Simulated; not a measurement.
Consider the formal exchange of groups at the Si–C bond: `C[SiH](F)CCl` + `C=C=[CH][ZnH]` → `C[SiH](F)[ZnH]` + `C=C=CCCl`.

Isolated molecules relaxed with PBE0-D4/def2-TZVP; ΔE leaves out vibrations. CBS: MP2 limit from def2 TZ/QZ plus the TZ coupled-cluster correction, frozen cores. DFT in def2-TZVPP. B3LYP here is the variant with VWN-RPA as its local correlation; programs differ in this. Scalar relativity is left out up to krypton. One conformer a species, not always the lowest.

```csv
level,ΔE (eV)
PBE-D4,0.31
B3LYP-D4,0.37
B2PLYP,0.43
PBE,0.29
HF/def2-TZVPP,0.38
HF/def2-QZVPP,0.39
MP2/def2-QZVPP,0.56
HF/CBS(def2),0.39
```

Q: What does CCSD(T)/CBS give? (An estimate is asked.)

A: the program gave: +0.44 eV. The listed levels differ from it by -0.13, -0.07, -0.01, -0.15, -0.06, -0.05, 0.12, -0.05 eV.

Largest T1 diagnostic among the species: 0.015.

In def2-TZVPP, CCSD(T) changes the Hartree–Fock value by +0.09 eV (the triples alone add +0.02 eV) and MP2 changes it by +0.19 eV. The D4 term adds +0.03 eV with B3LYP and +0.02 eV with PBE0; it sums over pairs of atoms, weighted by their polarisabilities, and B3LYP, whose exchange is more repulsive, gets the larger term.

CCSD(T)/CBS has its own doubt, a few kJ/mol, so smaller differences from it don't rank the levels.

Wall times of runs on species here (8 to 11 atoms): PBE-D4/def2-TZVPP single point (4 runs), 1.9 to 3.2 s each on 2 to 4 threads; PBE0-D4/def2-TZVP vibrational analysis, 2.4 min on 2 threads. They ran on various AMD EPYC and Arm Neoverse processors. The hosts were shared with other jobs. The program was a development build.
